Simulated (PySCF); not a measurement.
An unknown is described by computed data only.

Formula: C9H17BrOSe.

| Quantity | Value |
| --- | --- |
| UV, strongest line | among the 10 lowest singlet transitions: S6 at 6.29 eV (197 nm, f = 0.211) [TDDFT CAM-B3LYP/def2-SVPD] |
| Rotational structure | rotational constants A, B, C: 0.578, 0.234, 0.178 GHz [PBE0-D3(BJ)/def2-SVP] |
| Polarisability | 170.7 au [CAM-B3LYP/def2-SVPD] |
| UV, first state | lowest singlet excitation: 4.73 eV (262 nm, f = 0.052) [TDDFT CAM-B3LYP/def2-SVPD] |
| 13C NMR | chemical shifts (computed TMS as zero) by class: 158.2 (1 C), 124.8 (1 C), 73.0 (1 C), 59.4 (1 C), 37.3 (1 C), 36.7 (1 C), 32.7 (1 C), 26.8 (1 C), 16.4 (1 C) ppm [GIAO PBE0/pcSseg-1] |
| Triplet | lowest triplet excitation (Tamm–Dancoff): 3.75 eV [TDA CAM-B3LYP/def2-SVPD] |
| 1H NMR | chemical shifts (computed TMS as zero) by class: 6.45 (1 H), 3.38 (2 H), 3.27 (3 H), 2.62 (2 H), 2.30 (2 H), 1.40 (2 H), 1.22 (2 H), 1.05 (3 H) ppm [GIAO PBE0/pcSseg-1] |

The electronic properties come from PySCF, for the isolated species, density fitting. Levels stand in brackets. The structure is a single PBE0-D3(BJ)/def2-SVP conformer in the gas phase; no vibrational or solvent corrections. Relativistic effects, spin–orbit coupling among them, are left out although an element past zinc is present. NMR classes are plain means over equivalent atoms (diastereotopic ones count apart unless rotation or inversion swaps them), as if these changed places fast.

Task: Give a SMILES that accounts for the data.

Result: Numbering: `[CH3:1][CH2:2][CH2:3][CH2:4]/[C:5](=[CH:6]\[Br:7])[Se:8][CH2:9][CH2:10][O:11][CH3:12]`. 9 carbons fall into 9 classes; from least to most shielded: fully substituted alkene carbon [C5] (158.2 ppm), alkene CH carbon [C6] (124.8 ppm), sp3 carbon bound to oxygen [C10] (73.0 ppm), methoxy carbon [C12] (59.4 ppm), sp3 carbon bound to selenium [C9] (37.3 ppm), allylic carbon [C4] (36.7 ppm), chain CH2 carbon [C3] (32.7 ppm), chain CH2 carbon [C2] (26.8 ppm), methyl carbon [C1] (16.4 ppm). Hydrogen classes from least to most shielded: 1 H on an alkene CH carbon, C6 (6.45 ppm), 2 H on an sp3 carbon bound to oxygen, C10 (3.38 ppm), 3 H on a methoxy carbon, C12 (3.27 ppm, a mean of values up to 0.6 ppm apart in this geometry), 2 H on an sp3 carbon bound to selenium, C9 (2.62 ppm, a mean of values up to 1.5 ppm apart in this geometry), 2 H on an allylic carbon, C4 (2.30 ppm, a mean of values up to 1.1 ppm apart in this geometry), 2 H on a chain CH2 carbon, C3 (1.40 ppm, a mean of values up to 0.8 ppm apart in this geometry), 2 H on a chain CH2 carbon, C2 (1.22 ppm), 3 H on a methyl carbon, C1 (1.05 ppm). The optimised geometry has point group C1 and is an asymmetric top. Structure: (1E)-1-bromo-2-[(2-methoxyethyl)selanyl]hex-1-ene, `C(/CCCC)([Se]CCOC)=C/Br`. The assignments are read from this structure; whether some other isomer fits the data as well wasn't checked. NMR values of atoms bound to Br and Se lack the spin–orbit term that these neighbours bring.

Wall times with 29 atoms in the input: PBE0/pcSseg-1 NMR shielding, 2.7 min; TDDFT CAM-B3LYP/def2-SVPD, 7.2 min; PBE0-D3(BJ)/def2-SVP geometry optimisation, 12 min. They ran on one thread of Arm Neoverse V2. The times give a sense of scale, and aren't a controlled comparison. The hosts were shared with other jobs.
